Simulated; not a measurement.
```yaml
crystal:
  periodic: [false, false, false]
  atoms:
    - {symbol: P, position_ang: [-1.039890, 0.047049, -1.599272]}
    - {symbol: P, position_ang: [0.577893, -1.897479, 0.725356]}
    - {symbol: As, position_ang: [0.002230, 2.431296, 1.143064]}
    - {symbol: As, position_ang: [2.130438, -0.375090, -0.140958]}
    - {symbol: As, position_ang: [0.702299, 1.512405, -1.010742]}
    - {symbol: As, position_ang: [0.675195, -1.731208, -1.656489]}
    - {symbol: As, position_ang: [-1.606889, -0.918819, 0.473344]}
    - {symbol: As, position_ang: [-1.441266, 0.931846, 2.065696]}
basis:
  gaussian: {orbitals: def2-TZVP}
total_charge: 1
magnetization: {spin_polarized: true, initial_magnetization: 1}
hamiltonian: {xc: pbe0, dispersion: d4}
scf: {omitted_lower_state_checks: [starts]}
output: {orbitals: {seedname: orbitals}}
```

```sh
$ dft run in.yaml --threads 4 --pin off --events-out ev --progress --plain --max-ram 6963MiB
```

Does this run fit into the memory that it is given?

No. It has 362 basis functions, and the program plans for 8 GiB where 7 GiB are given.

Timing: the PBE0-D4/def2-TZVP single point behind this (8 atoms in its input) lasted 4.3 s of wall time on 4 threads of Arm Neoverse V1. The host was shared with other jobs. The program was a development build.
